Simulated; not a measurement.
The numbers below are computed, except where a source is named.
Cm65+, 31 electrons, occupied as [Ar] 3d10 4s2 4p1 (the NIST ground configuration).

Code: a radial shooting solver on a logarithmic mesh with Libxc functionals. Model: scalar-relativistic Kohn-Sham, SCAN, spin-polarised, spherical densities, finite nucleus; open shells are filled with parallel spins first (spin-orbit coupling, left out, can overturn this in heavy ions); meta-GGA in the generalised Kohn-Sham scheme; Fermi nuclear charge, rms radius 5.8153 fm.

Energy parts (Ry):
| part | energy |
|---|---|
| total | -54926.4019 |
| kinetic | 67065.0555 |
| electron-nucleus | -129704.5620 |
| Hartree | 8407.2360 |
| exchange-correlation | -694.1314 |

Orbitals (lengths in bohr, moments of r in powers of bohr; r(90%) holds 90 % of the orbital's charge):
| orbital | occ. | eigenvalue (Ry) | <r^2> | <1/r> | r(90%) | <r^4> |
|---|---|---|---|---|---|---|
| 1s up | 1 | -9775.669 | 0.0002317 | 132.6 | 0.0238 | 1.557e-07 |
| 1s down | 1 | -9775.542 | 0.0002317 | 132.6 | 0.0238 | 1.557e-07 |
| 2s up | 1 | -2104.317 | 0.003425 | 31.38 | 0.0839 | 0.00002065 |
| 2s down | 1 | -2104.240 | 0.003424 | 31.38 | 0.0839 | 0.00002065 |
| 2p up | 3 | -1776.702 | 0.003129 | 25.57 | 0.0827 | 0.00001958 |
| 2p down | 3 | -1776.583 | 0.003129 | 25.57 | 0.0827 | 0.00001958 |
| 3s up | 1 | -748.8274 | 0.02124 | 11.74 | 0.200 | 0.0006739 |
| 3s down | 1 | -748.7255 | 0.02123 | 11.74 | 0.200 | 0.0006735 |
| 3p up | 3 | -657.1564 | 0.02284 | 10.13 | 0.209 | 0.0008043 |
| 3p down | 3 | -657.0273 | 0.02283 | 10.13 | 0.209 | 0.0008031 |
| 3d up | 5 | -585.9191 | 0.01881 | 9.343 | 0.196 | 0.0005995 |
| 3d down | 5 | -585.7636 | 0.01880 | 9.344 | 0.195 | 0.0005986 |
| 4s up | 1 | -369.4760 | 0.08134 | 5.750 | 0.380 | 0.009146 |
| 4s down | 1 | -368.5640 | 0.08125 | 5.756 | 0.380 | 0.009130 |
| 4p up | 1 | -334.9199 | 0.08964 | 5.155 | 0.401 | 0.01123 |

The highest occupied level is 4p up at -4556.8 eV. For comparison, the ionisation energy in NIST's Atomic Spectra Database is 4880 eV (theoretical). In exact Kohn-Sham theory the highest level is minus the ionisation energy, but local and semilocal functionals leave it too shallow, through self-interaction and a potential that decays too fast; potentials with the right tail come closer.

Empty levels of this run are not shown, since the potential may be unsettled where no density lies.

Cost: the calculation behind this took 0.29 s (wall time) on one thread (processor not recorded).
